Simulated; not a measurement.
Sg I, 106 electrons, occupied as [Rn] 5f14 6d4 7s2. All-electron calculation, scalar-relativistic Kohn-Sham, PBE, spin-unpolarised, spherical densities, point nucleus. Program: a radial shooting solver on a logarithmic mesh with Libxc functionals.

Unscreened Slater integrals over Kohn-Sham orbitals (hartree).

integral      value
F0(6d,6d)   0.38626
F2(6d,6d)   0.19566
F4(6d,6d)   0.12732
F0(6d,7s)   0.33205
G2(6d,7s)   0.13168
F0(6d,5f)   0.50174
F2(6d,5f)   0.13426
F4(6d,5f)  0.064933
G1(6d,5f)  0.053281
G3(6d,5f)  0.043724
G5(6d,5f)  0.034051
F0(6d,6p)   0.47054
F2(6d,6p)   0.20985
G1(6d,6p)   0.22303
G3(6d,6p)   0.13869
F0(7s,7s)   0.30254
F0(7s,5f)   0.38871
G3(7s,5f)  0.015919
F0(7s,6p)   0.37329
G1(7s,6p)  0.039515
F0(5f,5f)    1.0509
F2(5f,5f)   0.52869
F4(5f,5f)   0.34899
F6(5f,5f)   0.25787
F0(5f,6p)   0.76551
F2(5f,6p)   0.31557
G2(5f,6p)   0.17353
G4(5f,6p)   0.13315
F0(6p,6p)   0.65658
F2(6p,6p)   0.35882

Derived for the open shells (J is the average intra-shell exchange parameter used in DFT+U). 6d: Racah B = F2/49 - 5 F4/441 = 0.002550 hartree, C = 35 F4/441 = 0.01010 hartree, C/B = 3.96, F4/F2 = 0.651, J = (F2 + F4)/14 = 0.02307 hartree.

Timing: the run behind this took 0.21 s of wall time on one thread (processor not recorded).
